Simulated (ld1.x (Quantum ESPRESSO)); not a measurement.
**Fr (Z = 87) TM: all-electron and pseudo phase curves**

ld1.x (Quantum ESPRESSO) 7.5 input, shortened:

```
&input
   title='Fr', zed=87., rel=1, dft='PBE', iswitch=3,
   config='[Rn] 6d-2 7s1 7p0'
 /
 &inputp
   pseudotype=2, tm=.true., lloc=-2, rcloc=2.10,
   nlcc=.true., rcore=2.10
 /
3
6S  1  0   2.00   0.00  2.85  2.85  0.0
6P  2  1   6.00   0.00  2.70  2.70  0.0
6D  3  2  -2.00   0.20  2.60  2.60  0.0
 &test
   configts(1)='6s2 6p6 7s1 7p0'
 /
```

Occupied shells without a wave of their own: 7s. They enter only through the test configuration that unscreens the potential, and ld1.x also counts them in the model core charge.

The phase is arctan(r·u′/u) with u = r·R(r), unwrapped; energies in Ry, scanned from -4 to 5 Ry. A pole is an energy at which the radial function vanishes at the test radius. The pseudo phase is shifted by a multiple of π to meet the all-electron one at the reference energy, and phase errors are pseudo minus all-electron; the curves can meet again beyond the range given. Levels narrower than the energy grid can be missing from the lists of poles.

For each channel, where are the poles, and over which energies does the pseudopotential scatter like the atom?

```
channel  radius (bohr)  reference energy (Ry)  poles, all-electron  poles, pseudo  unbroken range about the reference energy with phases within 0.05 rad  phase error 1 Ry above the reference energy (rad)
      s           3.09                  -2.09          -1.91, 3.63    -1.92, 1.53                                                             below -0.4                                             -0.009
      p           3.09                  -0.90                -0.37    -0.38, 3.87                                                              below 1.1                                             -0.005
      d           3.09                   0.20                 1.73           1.62                                                              below 2.4                                             -0.011
```

ld1.x takes every shell without a wave as core, so the model core holds the 7s electrons as well and exchange and correlation see them twice. This cancels in the reference configuration, but the file is broken for other ones, and its errors say nothing about a proper core correction.

Phases in the d channel:

```tsv
E (Ry)	all-electron	pseudo
-4.00	1.409	1.403
-3.76	1.401	1.397
-3.52	1.394	1.391
-3.28	1.386	1.384
-3.04	1.378	1.376
-2.80	1.369	1.367
-2.56	1.359	1.357
-2.32	1.347	1.345
-2.08	1.332	1.330
-1.84	1.315	1.313
-1.60	1.294	1.292
-1.36	1.267	1.264
-1.12	1.231	1.228
-0.88	1.180	1.177
-0.64	1.104	1.101
-0.40	0.977	0.973
-0.16	0.729	0.726
0.08	0.188	0.187
0.32	-0.601	-0.602
0.56	-1.073	-1.077
0.80	-1.291	-1.297
1.04	-1.409	-1.417
1.28	-1.483	-1.494
1.52	-1.535	-1.551
1.76	-1.576	-1.597
2.00	-1.611	-1.639
2.24	-1.643	-1.682
2.48	-1.674	-1.731
2.72	-1.706	-1.797
2.96	-1.743	-1.899
3.20	-1.787	-2.105
3.44	-1.845	-2.682
3.68	-1.929	-3.783
3.92	-2.067	-4.274
4.16	-2.330	-4.454
4.40	-2.885	-4.545
4.64	-3.643	-4.601
4.88	-4.093	-4.640
```

Timing: the calculation behind this took 2.3 s (wall time) on one thread (processor not recorded).
